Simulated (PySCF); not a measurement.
PySCF job for Si(H)(Me)2(Cl) (C₂H₇ClSi), SMILES C[SiH](Cl)C, CAM-B3LYP/def2-TZVP. Geometry: r2SCAN-D4/def2-SVP.

```python
import numpy as np
from pyscf import gto, scf, dft, lo
from pyscf.data import radii
from pyscf.prop.polarizability import rks as pol

mol = gto.M(
    atom='''
    Si   -0.38227349   -0.41688219    0.00000000
    C    -1.16978433    0.26517633    1.54995312
    C    -1.16978433    0.26517633   -1.54995312
    Cl    1.63749941    0.12413412   -0.00000000
    H    -0.42577133   -1.90855477    0.00000000
    H    -2.23389170   -0.01982465    1.60147424
    H    -0.66941401   -0.11893396    2.45239771
    H    -1.10793319    1.36501337    1.56831377
    H    -0.66941400   -0.11893396   -2.45239771
    H    -2.23389170   -0.01982464   -1.60147424
    H    -1.10793319    1.36501337   -1.56831377
    ''',
    basis='def2-TZVP',
    charge=0,
    spin=0,
    symmetry=True,
    max_memory=1600,
    verbose=4,
)
mf = dft.RKS(mol, xc='cam-b3lyp').density_fit(auxbasis='def2-universal-jkfit')
mf.grids.level = 3
mf.conv_tol = 1e-10
mf.max_cycle = 100
mf.kernel()
mf.analyze()

# [left out here: the lines that compute and print the populations, bond orders and multipoles]
```

Log of the run:

```
PySCF version 2.14.0

[INPUT] verbose = 4
[INPUT] num. atoms = 11
[INPUT] num. electrons = 50
[INPUT] charge = 0
[INPUT] spin (= nelec alpha-beta = 2S) = 0
[INPUT] symmetry True subgroup None
[INPUT] Mole.unit = angstrom
[INPUT] Symbol           X                Y                Z      unit          X                Y                Z       unit  Magmom
[INPUT]  1 Si    -0.382273490000  -0.416882190000   0.000000000000 AA   -0.722392200782  -0.787793165309   0.000000000000 Bohr   0.0
[INPUT]  2 C     -1.169784330000   0.265176330000   1.549953120000 AA   -2.210572008508   0.501110638417   2.928986902715 Bohr   0.0
[INPUT]  3 C     -1.169784330000   0.265176330000  -1.549953120000 AA   -2.210572008508   0.501110638417  -2.928986902715 Bohr   0.0
[INPUT]  4 Cl     1.637499410000   0.124134120000   0.000000000000 AA    3.094425414037   0.234579489514   0.000000000000 Bohr   0.0
[INPUT]  5 H     -0.425771330000  -1.908554770000   0.000000000000 AA   -0.804591205392  -3.606645809032   0.000000000000 Bohr   0.0
[INPUT]  6 H     -2.233891700000  -0.019824650000   1.601474240000 AA   -4.221443504939  -0.037463159015   3.026347709146 Bohr   0.0
[INPUT]  7 H     -0.669414010000  -0.118933960000   2.452397710000 AA   -1.265009142847  -0.224752611310   4.634360020411 Bohr   0.0
[INPUT]  8 H     -1.107933190000   1.365013370000   1.568313770000 AA   -2.093690293416   2.579501425670   2.963683502684 Bohr   0.0
[INPUT]  9 H     -0.669414000000  -0.118933960000  -2.452397710000 AA   -1.265009123950  -0.224752611310  -4.634360020411 Bohr   0.0
[INPUT] 10 H     -2.233891700000  -0.019824640000  -1.601474240000 AA   -4.221443504939  -0.037463140118  -3.026347709146 Bohr   0.0
[INPUT] 11 H     -1.107933190000   1.365013370000  -1.568313770000 AA   -2.093690293416   2.579501425670  -2.963683502684 Bohr   0.0

nuclear repulsion = 217.454651994709
point group symmetry = Cs
symmetry origin: [1.13383576e-09 3.77945228e-09 8.88178420e-18]
symmetry axis x: [ 1.00000000e+00  1.12032285e-09 -9.19943075e-10]
symmetry axis y: [ 1.12032285e-09 -1.00000000e+00 -4.00685393e-10]
symmetry axis z: [ 9.19943076e-10 -4.00685372e-10  1.00000000e+00]
num. orbitals of irrep A' = 104
num. orbitals of irrep A" = 74
number of shells = 76
number of NR pGTOs = 274
number of NR cGTOs = 178
basis = def2-TZVP
ecp = {}


[settings echo left out]
init E= -830.245594558137
HOMO (A") = -0.353606367185526  LUMO (A') = 0.0134021871280219  gap/eV = 9.98681
cycle= 1 E= -830.178286597049  delta_E= 0.0673  |g|= 0.397  |ddm|= 2.25
HOMO (A") = -0.325615630422202  LUMO (A') = 0.0665282851911666  gap/eV = 10.67078
cycle= 2 E= -830.193510315274  delta_E= -0.0152  |g|= 0.334  |ddm|= 0.53
HOMO (A") = -0.361551273361615  LUMO (A') = 0.0646634985021799  gap/eV = 11.59789
cycle= 3 E= -830.218146821324  delta_E= -0.0246  |g|= 0.0197  |ddm|= 0.241
HOMO (A") = -0.364470117487313  LUMO (A') = 0.0660773566730337  gap/eV = 11.71579
cycle= 4 E= -830.218243308361  delta_E= -9.65e-05  |g|= 0.00586  |ddm|= 0.0248
HOMO (A") = -0.363310112185115  LUMO (A') = 0.0660519227204792  gap/eV = 11.68354
cycle= 5 E= -830.218252692189  delta_E= -9.38e-06  |g|= 0.00295  |ddm|= 0.00887
HOMO (A") = -0.36361065737267  LUMO (A') = 0.0661030780294145  gap/eV = 11.69311
cycle= 6 E= -830.218254446453  delta_E= -1.75e-06  |g|= 0.000321  |ddm|= 0.00268
HOMO (A") = -0.363630130924856  LUMO (A') = 0.0660766241887177  gap/eV = 11.69292
cycle= 7 E= -830.218254475985  delta_E= -2.95e-08  |g|= 0.000167  |ddm|= 0.000539
HOMO (A") = -0.363621680668444  LUMO (A') = 0.0660861249437175  gap/eV = 11.69294
cycle= 8 E= -830.218254483922  delta_E= -7.94e-09  |g|= 2.86e-05  |ddm|= 0.000159
HOMO (A") = -0.363624903627441  LUMO (A') = 0.066084649072444  gap/eV = 11.69299
cycle= 9 E= -830.218254484245  delta_E= -3.22e-10  |g|= 6.71e-06  |ddm|= 4.74e-05
HOMO (A") = -0.363624562073406  LUMO (A') = 0.066085007499689  gap/eV = 11.69299
cycle= 10 E= -830.218254484264  delta_E= -1.98e-11  |g|= 1.68e-06  |ddm|= 1.13e-05
HOMO (A") = -0.363624852056601  LUMO (A') = 0.0660849194985923  gap/eV = 11.69300
Extra cycle  E= -830.218254484266  delta_E= -1.36e-12  |g|= 1.1e-06  |ddm|= 2.87e-06
converged SCF energy = -830.218254484266
**** SCF Summaries ****
Total Energy =                        -830.218254484265685
Nuclear Repulsion Energy =             217.454651994708541
One-electron Energy =                -1576.730470645680498
Two-electron Energy =                  529.057564166706356
Two-electron Coulomb Energy =          591.720673333404875
DFT Exchange-Correlation Energy =      -62.663109166698518
HOMO-LUMO gap [eV] =                    11.692998470354381
Wave-function symmetry = A'
occupancy for each irrep:     A'   A"
                              17    8
**** MO energy ****
MO #1 (A' #1), energy= -101.571927439256 occ= 2
MO #2 (A' #2), energy= -66.2100496015601 occ= 2
MO #3 (A" #1), energy= -10.2377369987623 occ= 2
MO #4 (A' #3), energy= -10.2377317584853 occ= 2
MO #5 (A' #4), energy= -9.50691604527591 occ= 2
[...]
pop of  0 Si 2s           1.99964
pop of  0 Si 3s           0.99947
pop of  0 Si 4s           0.00445
pop of  0 Si 5s           0.00028
pop of  0 Si 2px          1.99982
pop of  0 Si 2py          1.99984
pop of  0 Si 2pz          1.99985
pop of  0 Si 3px          0.53641
pop of  0 Si 3py          0.79304
pop of  0 Si 3pz          0.69698
pop of  0 Si 4px          0.01163
pop of  0 Si 4py          0.00835
pop of  0 Si 4pz          0.00762
pop of  0 Si 5px          0.00074
pop of  0 Si 5py          0.00078
pop of  0 Si 5pz          0.00143
pop of  0 Si 6px          0.00005
pop of  0 Si 6py          0.00009
pop of  0 Si 6pz          0.00016
pop of  0 Si 3dxy         0.00750
pop of  0 Si 3dyz         0.00492
pop of  0 Si 3dz^2        0.00754
pop of  0 Si 3dxz         0.00878
pop of  0 Si 3dx2-y2      0.01107
pop of  0 Si 4dxy         0.00067
pop of  0 Si 4dyz         0.00101
pop of  0 Si 4dz^2        0.00297
pop of  0 Si 4dxz         0.00194
pop of  0 Si 4dx2-y2      0.00372
pop of  0 Si 4f-3         0.00099
pop of  0 Si 4f-2         0.00014
pop of  0 Si 4f-1         0.00059
pop of  0 Si 4f+0         0.00022
pop of  0 Si 4f+1         0.00109
pop of  0 Si 4f+2         0.00057
pop of  0 Si 4f+3         0.00070
pop of  1 C 1s            1.99988
pop of  1 C 2s            1.07415
pop of  1 C 3s            0.00150
pop of  1 C 4s            0.00254
pop of  1 C 5s            0.00020
pop of  1 C 2px           1.14923
pop of  1 C 2py           1.15162
pop of  1 C 2pz           1.20721
pop of  1 C 3px           0.00178
pop of  1 C 3py           0.00163
pop of  1 C 3pz           0.00169
pop of  1 C 4px           0.00029
pop of  1 C 4py           0.00028
pop of  1 C 4pz           0.00033
pop of  1 C 3dxy          0.00083
pop of  1 C 3dyz          0.00097
pop of  1 C 3dz^2         0.00098
pop of  1 C 3dxz          0.00109
pop of  1 C 3dx2-y2       0.00112
pop of  1 C 4dxy          0.00008
pop of  1 C 4dyz          0.00025
pop of  1 C 4dz^2         0.00045
pop of  1 C 4dxz          0.00027
pop of  1 C 4dx2-y2       0.00037
pop of  1 C 4f-3          0.00068
pop of  1 C 4f-2          0.00005
pop of  1 C 4f-1          0.00059
pop of  1 C 4f+0          0.00004
pop of  1 C 4f+1          0.00085
pop of  1 C 4f+2          0.00003
pop of  1 C 4f+3          0.00019
pop of  2 C 1s            1.99988
pop of  2 C 2s            1.07415
pop of  2 C 3s            0.00150
pop of  2 C 4s            0.00254
pop of  2 C 5s            0.00020
pop of  2 C 2px           1.14923
pop of  2 C 2py           1.15162
pop of  2 C 2pz           1.20721
pop of  2 C 3px           0.00178
pop of  2 C 3py           0.00163
pop of  2 C 3pz           0.00169
pop of  2 C 4px           0.00029
pop of  2 C 4py           0.00028
pop of  2 C 4pz           0.00033
pop of  2 C 3dxy          0.00083
pop of  2 C 3dyz          0.00097
pop of  2 C 3dz^2         0.00098
pop of  2 C 3dxz          0.00109
pop of  2 C 3dx2-y2       0.00112
pop of  2 C 4dxy          0.00008
pop of  2 C 4dyz          0.00025
pop of  2 C 4dz^2         0.00045
pop of  2 C 4dxz          0.00027
pop of  2 C 4dx2-y2       0.00037
pop of  2 C 4f-3          0.00068
pop of  2 C 4f-2          0.00005
pop of  2 C 4f-1          0.00059
pop of  2 C 4f+0          0.00004
pop of  2 C 4f+1          0.00085
pop of  2 C 4f+2          0.00003
pop of  2 C 4f+3          0.00019
pop of  3 Cl 1s           1.99999
pop of  3 Cl 2s           1.99969
pop of  3 Cl 3s           1.85977
pop of  3 Cl 4s           0.00108
pop of  3 Cl 5s           0.00019
pop of  3 Cl 2px          1.99990
pop of  3 Cl 2py          1.99991
pop of  3 Cl 2pz          1.99992
pop of  3 Cl 3px          1.59814
pop of  3 Cl 3py          1.91484
pop of  3 Cl 3pz          1.94036
pop of  3 Cl 4px          0.00167
pop of  3 Cl 4py          0.00184
pop of  3 Cl 4pz          0.00168
pop of  3 Cl 5px          0.00036
pop of  3 Cl 5py          0.00011
pop of  3 Cl 5pz          0.00009
pop of  3 Cl 6px          0.00007
pop of  3 Cl 6py          0.00017
pop of  3 Cl 6pz          0.00017
pop of  3 Cl 3dxy         0.00449
pop of  3 Cl 3dyz         0.00025
pop of  3 Cl 3dz^2        0.00311
pop of  3 Cl 3dxz         0.00271
pop of  3 Cl 3dx2-y2      0.00758
pop of  3 Cl 4dxy         0.00036
pop of  3 Cl 4dyz         0.00006
pop of  3 Cl 4dz^2        0.00013
pop of  3 Cl 4dxz         0.00023
pop of  3 Cl 4dx2-y2      0.00031
pop of  3 Cl 4f-3         0.00044
pop of  3 Cl 4f-2         0.00005
pop of  3 Cl 4f-1         0.00004
pop of  3 Cl 4f+0         0.00010
pop of  3 Cl 4f+1         0.00035
pop of  3 Cl 4f+2         0.00013
pop of  3 Cl 4f+3         0.00042
pop of  4 H 1s            1.11183
pop of  4 H 2s            0.00290
pop of  4 H 3s            0.00081
pop of  4 H 2px           0.00014
pop of  4 H 2py           0.00423
pop of  4 H 2pz           0.00008
pop of  5 H 1s            0.86657
pop of  5 H 2s            0.00312
pop of  5 H 3s            0.00210
pop of  5 H 2px           0.00065
pop of  5 H 2py           0.00006
pop of  5 H 2pz           0.00008
pop of  6 H 1s            0.86033
pop of  6 H 2s            0.00370
pop of  6 H 3s            0.00224
pop of  6 H 2px           0.00014
pop of  6 H 2py           0.00008
pop of  6 H 2pz           0.00051
pop of  7 H 1s            0.86478
pop of  7 H 2s            0.00365
pop of  7 H 3s            0.00222
pop of  7 H 2px           0.00002
pop of  7 H 2py           0.00065
pop of  7 H 2pz           0.00006
pop of  8 H 1s            0.86033
pop of  8 H 2s            0.00370
pop of  8 H 3s            0.00224
pop of  8 H 2px           0.00014
pop of  8 H 2py           0.00008
pop of  8 H 2pz           0.00051
pop of  9 H 1s            0.86657
pop of  9 H 2s            0.00312
pop of  9 H 3s            0.00210
pop of  9 H 2px           0.00065
pop of  9 H 2py           0.00006
pop of  9 H 2pz           0.00008
pop of  10 H 1s           0.86478
pop of  10 H 2s           0.00365
pop of  10 H 3s           0.00222
pop of  10 H 2px          0.00002
pop of  10 H 2py          0.00065
pop of  10 H 2pz          0.00006
 [note: PySCF takes these on meta-Lowdin orbitals]
 ** Mulliken atomic charges  **
charge of    0Si =      0.88495
charge of    1C =     -0.60115
charge of    2C =     -0.60115
charge of    3Cl =     -0.34070
charge of    4H =     -0.12000
charge of    5H =      0.12742
charge of    6H =      0.13300
charge of    7H =      0.12861
charge of    8H =      0.13300
charge of    9H =      0.12742
charge of   10H =      0.12861
Dipole moment(X, Y, Z, Debye): -2.15034,  0.12990, -0.00000
Mulliken charges [ 0.4578 -0.4695 -0.4695 -0.2791 -0.0506  0.1286  0.1408  0.1361  0.1408
  0.1286  0.1361] spin [0. 0. 0. 0. 0. 0. 0. 0. 0. 0. 0.]
lowdin charges [-0.0203 -0.4584 -0.4584  0.1763 -0.0348  0.1317  0.1335  0.1326  0.1335
  0.1317  0.1326] spin [0. 0. 0. 0. 0. 0. 0. 0. 0. 0. 0.]
meta_lowdin charges [ 0.885  -0.6012 -0.6012 -0.3407 -0.12    0.1274  0.133   0.1286  0.133
  0.1274  0.1286] spin [0. 0. 0. 0. 0. 0. 0. 0. 0. 0. 0.]
IAO charges [ 1.036  -0.7356 -0.7356 -0.359  -0.1509  0.1546  0.1613  0.1566  0.1613
  0.1546  0.1566] spin [0. 0. 0. 0. 0. 0. 0. 0. 0. 0. 0.]
bond order Si1-C2: Mayer 0.986, Wiberg (Lowdin) 1.226
bond order Si1-C3: Mayer 0.986, Wiberg (Lowdin) 1.226
bond order Si1-Cl4: Mayer 1.124, Wiberg (Lowdin) 1.723
bond order Si1-H5: Mayer 0.961, Wiberg (Lowdin) 0.905
bond order C2-H6: Mayer 0.945, Wiberg (Lowdin) 0.898
bond order C2-H7: Mayer 0.954, Wiberg (Lowdin) 0.901
bond order C2-H8: Mayer 0.949, Wiberg (Lowdin) 0.900
bond order C3-H9: Mayer 0.954, Wiberg (Lowdin) 0.901
bond order C3-H10: Mayer 0.945, Wiberg (Lowdin) 0.898
bond order C3-H11: Mayer 0.949, Wiberg (Lowdin) 0.900
dipole / D [-2.1503  0.1299 -0.    ] traceless quadrupole (Buckingham) / D A [[-1.4001 -0.0705 -0.    ]
 [-0.0705 -0.3588 -0.    ]
 [-0.     -0.      1.7588]]
ESP charges [ 0.7245 -0.6759 -0.6759 -0.2654 -0.145   0.1778  0.1639  0.1772  0.1639
  0.1778  0.1772]
Isotropic polarizability 61.1654597645
Polarizability anisotropy 10.3550903259
```

Self-consistency was reached.

Cost: about 80 core-seconds (a rough figure).
